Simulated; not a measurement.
Reactions of FH$_{2}$ISi, SMILES `F[SiH2]I`.

Program: an electronic-structure code. Geometries: PBE0-D4/def2-TZVP. ΔE: electronic, gas phase. CBS: MP2 limit from def2 TZ/QZ plus the TZ coupled-cluster correction, frozen cores. This one scheme is used for every species. def2 core potentials past Kr. For I outer-core shells are correlated without core-valence functions, which leaves a few kJ/mol of doubt a bond. Each species was taken in one conformer, which may not be the lowest.

**Question.** Order these by ΔE at CCSD(T)/CBS, lowest first. (Best estimate.)
A. `F[SiH2]I` + `CCC(=N)N` → `CC[SiH2]I` + `N=C(N)F`
B. `F[SiH2]I` + `BC(=C)S` → `BC(=C)S[SiH2]F` + HI
C. `F[SiH2]I` + `C=C(C)B(C)F` → `CB(F)[SiH2]F` + `C=C(C)I`
D. `F[SiH2]I` + `FC[SiH3]` → `F[SiH2]C(F)[SiH3]` + HI
E. `F[SiH2]I` + `CC(=O)OC1=CC(=O)OC1=O` → `CC(=O)O[SiH2]F` + `O=C1C=C(I)C(=O)O1`
F. `F[SiH2]I` + ethane → `CC[SiH2]I` + H–F
G. `F[SiH2]I` + `CO[SiH2]S` → `CO[SiH2]S[SiH2]F` + HI
H. `F[SiH2]I` + PH₃ → `F[SiH2]P` + HI

**Answer.** E (-0.49 eV), G (+0.15 eV), B (+0.28 eV), H (+0.72 eV), D (+1.01 eV), F (+1.33 eV), A (+1.53 eV), C (+1.78 eV).

Largest T1 diagnostic: 0.016, for `CC(=O)OC1=CC(=O)OC1=O`.

Wall times of runs on species here: PBE0-D4/def2-TZVP vibrational analysis (14 runs), 1.2 s to 5.8 min each. They ran on 2 to 4 threads of various AMD EPYC, Arm Neoverse and Intel Xeon processors (where recorded), plus one NVIDIA H100 GPU for 3 of the runs. Some shared hosts and GPUs; development build.
